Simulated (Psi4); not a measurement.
Psi4 was given this input:
```
memory 2 GB

molecule mol {
1 1
S     0.105582   -0.001908    0.046136
H    -0.318222    0.997054   -0.765660
H    -0.350826   -0.980451   -0.772822
H    -1.020267    0.013923    0.800299
}

set {
  basis sto-3g
  reference rks
}

energy('m06-2x')
print_variables()
```

Q: Estimate the number of basis functions that M06-2X/STO-3G (Psi4) returns for this input.

A: 12

Q: Estimate the nuclear repulsion energy that M06-2X/STO-3G returns for this input.

A: 19.5458 Eh

Q: What is the computed total energy (M06-2X/STO-3G)?

A: -395.3095 Eh
